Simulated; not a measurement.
A nudged elastic band was laid between two geometries of CH₆AlBS (10 atoms, charge 0, multiplicity 1).

Level of theory: RKS PBE-D4/def2-SVP.

```
movable images  : 9
climbing image  : yes
spring          : 5.0 eV/Å²
optimiser       : quadratic models (default)
start path      : through a guess of the saddle point
force threshold : 0.05 eV/Å
iteration limit : 60
end points      : relaxed
```

First end point:

```xyz
10
Properties=species:S:1:pos:R:3
C -0.884 1.365 -0.290
B 0.087 0.125 -0.344
Al 0.386 -1.337 1.197
S 1.029 -0.095 -1.859
H -0.601 2.019 0.566
H -0.926 1.994 -1.204
H -1.917 1.028 -0.049
H 1.549 -2.434 0.963
H -0.467 -1.447 2.558
H 1.744 -1.216 -1.537
```

Last end point:

```xyz
10
Properties=species:S:1:pos:R:3
C -1.009 1.192 -0.367
B -0.346 -0.236 -0.118
Al 0.723 -0.795 1.619
S 1.571 -0.350 -0.697
H -1.968 1.272 0.185
H -0.380 2.054 -0.063
H -1.241 1.318 -1.447
H -0.939 -1.264 -0.430
H 1.946 -1.529 2.380
H 1.643 -1.662 -1.062
```

Q: What changes between the two ends?

A: Bonds broken: Al3–H8. Bonds formed: B2–H8, Al3–S4.

Q: What energy profile does the band end with?

A: The run converged. The highest image is number 4 of 0 to 10, 0.89 eV above the first end and 0.83 eV above the last; the last end lies 0.06 eV above the first. The profile has 2 maxima (images 4, 8) with wells between them (image 6): this band takes more than one step, which may be the mechanism or a detour left from its start path. A vibrational analysis at the climbing image gives one clearly imaginary mode, 621i cm⁻¹: a first-order saddle point. The orbitals stay closed-shell, which can raise the energy where a bond breaks towards radicals; this wasn't checked here.

```
image  path coordinate (Å)  energy (eV)  Al3–H8 (Å)  B2–H8 (Å)  Al3–S4 (Å)
    0                 0.00         0.00        1.62       3.22        3.36
    1                 1.55         0.01        1.61       3.26        3.37
    2                 3.10         0.02        1.61       3.25        3.42
    3                 4.64         0.11        1.61       3.07        3.47
    4                 6.19         0.89        1.71       1.81        3.41
    5                 7.38         0.34        2.03       1.27        3.36
    6                 8.57         0.10        2.07       1.26        2.55
    7                 9.76         0.11        2.18       1.25        2.48
    8                10.95         0.13        2.09       1.26        2.47
    9                12.14         0.07        2.19       1.25        2.48
   10                13.33         0.06        2.68       1.23        2.51
```

Q: What is the geometry of the highest image?

A: 
```xyz
10
Properties=species:S:1:pos:R:3:forces:R:3
C -0.850 1.151 -0.316 -0.01 0.00 0.00
B 0.326 0.091 -0.144 0.01 0.00 0.01
Al 0.296 -1.170 1.432 0.00 0.00 0.00
S 1.524 -0.019 -1.534 0.00 0.00 -0.01
H -0.436 2.162 -0.113 0.00 0.00 0.00
H -1.249 1.166 -1.354 0.00 0.00 0.00
H -1.713 1.007 0.366 0.00 0.00 0.00
H -0.594 -1.456 0.004 0.00 0.00 0.00
H 0.142 -2.257 2.590 0.00 0.00 0.00
H 2.554 -0.674 -0.931 0.00 0.00 0.00
```

The run took 3.7 min on 2 threads of Intel(R) Xeon(R) Platinum 8488C (Sapphire Rapids), on a shared host, peak memory 0.16 GiB.
